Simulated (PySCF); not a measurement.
**Exercise with solution: oscillator strength and radiative lifetime**

Ga(Cl)2(OH)(OH2) (Cl₂GaH₃O₂), SMILES O.[OH][Ga]([Cl])[Cl] (of its parts, which are bonded in the computed structure), neutral, multiplicity 1.

The structure is a stationary point at B3LYP-D3(BJ)/def2-SVP. The structure was generated by enumeration; whether it is a known compound was not checked. Other conformers were not sampled.

TDDFT-CAM-B3LYP/def2-SVPD run with PySCF puts the first singlet state with f over 0.02 at 6.86 eV (vertical), with the transition dipole (-0.167, 0.163, -0.646) in atomic units.

Question: Find the oscillator strength, the wavelength and the radiative lifetime that this transition would have in vacuum if emission retraced absorption.

Answer: 
|μ|² = 0.4718 au, so |μ| = 1.75 D. ΔE = 6.86/27.211 = 0.2521 hartree. f = (2/3) ΔE |μ|² = 0.079 (the program prints 0.079).
λ = 1239.84/6.86 = 181 nm; ν = 55330 cm⁻¹.
Einstein's coefficient A = 0.6670 ν² f s⁻¹ (ν in cm⁻¹) = 1.6e8 s⁻¹, so τ = 1/A = 6.2 ns. This state is S3; the lower singlets have f = 0.003, 0.008. The figure is the radiative limit of this one transition; relaxation, internal conversion, crossing to triplets and a medium change what is measured.
